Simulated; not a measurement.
C2H4Si2, SMILES `C#C[Si][SiH3]` (charge 0, multiplicity 3).

Cartesian coordinates (Å):
SMILES: C#C[Si][SiH3]
```xyz
8

C      2.6946     0.9007    -0.0447
C      1.7582     0.1279    -0.1182
Si     0.4649    -1.0946    -0.2508
Si    -1.7480    -0.4662     0.0524
H      3.5065     1.5880     0.0221
H     -2.5675    -1.6889    -0.1392
H     -1.9638     0.0696     1.4230
H     -2.1450     0.5635    -0.9446
```
Charge 0, spin multiplicity 3.

Question: Give the CASSCF energy and the corrected energy for frozen-core SC-NEVPT2@CASSCF(2e,2o)/cc-pVTZ // PBE0-D3(BJ)/def2-TZVP.

Answer: 
```json
{
  "CASSCF energy": "-655.8551 Ha",
  "corrected_energy": "-656.3591 Ha"
}
```
